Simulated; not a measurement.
**Which method gave which barrier?**

Saddle point of CH₄Cl₂Zn, closed shell (ZnCl₂ + CH₄ → CH₃ClZn ([CH3][Zn][Cl]) + HCl; bonds formed: Zn1–C5, Cl2–H4; bonds broken: Zn1–Cl2, H4–C5), PBE0-D4/def2-TZVP structure:

Zn1  (-0.789, 0.144, -0.858)
Cl2  (-0.395, -2.261, -0.431)
Cl3  (-2.101, 0.963, -2.286)
H4  (0.193, -1.018, 0.206)
C5  (0.586, 0.414, 0.639)
H6  (0.016, 1.018, 1.349)
H7  (1.159, -0.296, 1.248)
H8  (1.330, 1.035, 0.133)
(Å)

Program: an electronic-structure code. Basis: def2-TZVPP, with def2-QZVPP for the basis limit. Cores are frozen in the correlated methods. The 3s and 3p shells of Cu and Zn are frozen; filled d shells are correlated. Extrapolation: Hartree–Fock as exp(−7.88 √X), correlation as X^−2.97. Four methods, as single points on the PBE0-D4 structures, gave these electronic barriers from the start structure: 169.2, 184.6, 195.8, 270.0 kJ/mol.

Question: The methods were, in alphabetical order, HF, MP2, PBE-D4, PBE0-D4. Which gave which? (A judgement: the text doesn't fix the answer.)

Answer: Computed: PBE-D4 169.2; PBE0-D4 184.6; MP2 195.8; HF 270.0 kJ/mol. For comparison, CCSD(T) at an estimated basis limit (MP2 extrapolated from triple and quadruple zeta, plus CCSD(T) − MP2 in triple zeta) gives 204.2 kJ/mol.

T1 diagnostic: at most 0.013.

Labels in which every atom is bracketed show which atoms are joined, not bond orders.

For scale, one of the runs: CCSD(T)/def2-TZVPP, 235 basis functions, launched by `dft run in.yaml --threads 8 --pin off --events-out ev --progress --plain --max-ram 19148MiB`. The run took 82 s on 8 CPU threads of an Intel Xeon (shared host), with 4 GiB of host memory at its peak.
